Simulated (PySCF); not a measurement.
Dipole response of Ra⁸¹⁺ (radium, charge +81)

[He] 2s2 2p3, high-spin 4S determinant. Calculation: PySCF 2.14, in an uncontracted even-tempered set (18 s from 68 bohr⁻², ratio 2.2; 13 p from 88 bohr⁻², ratio 2.2; 5 d from 320 bohr⁻², ratio 2.4; 5 f from 490 bohr⁻², ratio 2.4; 4 g from 730 bohr⁻², ratio 2.4); scalar relativity by spin-free X2C-1e. Coupled (time-dependent) response in atomic units; α is the mean over directions.

```json
{"method": "UHF", "mean α (bohr³)": "2.736e-05", "C₆ (like pair)": "1.088e-07", "S(−4)": "1.848e-09"}
{"method": "PBE0", "mean α (bohr³)": "2.725e-05", "C₆ (like pair)": "1.086e-07", "S(−4)": "1.823e-09"}
```

S(−4) is the Cauchy moment in α(ω) = α(0) + S(−4) ω² + …

α(iu) at UHF:

```csv
u (hartree),α(iu) (bohr³)
0,2.736e-05
20.0,2.665e-05
40.0,2.480e-05
80.0,2.001e-05
120,1.609e-05
160,1.345e-05
200,1.168e-05
300,9.092e-06
400,7.559e-06
600,5.513e-06
1000,3.151e-06
```

For an ion, C₆ is the dispersion term alone; charge-induced terms of lower order in 1/R come first.

Spin-orbit coupling, which splits the p, d and f shells strongly at this Z, is absent. Spin-orbit coupling is strong in this species (close to jj coupling), so the high-spin LS determinant is a model state, not a physical level.
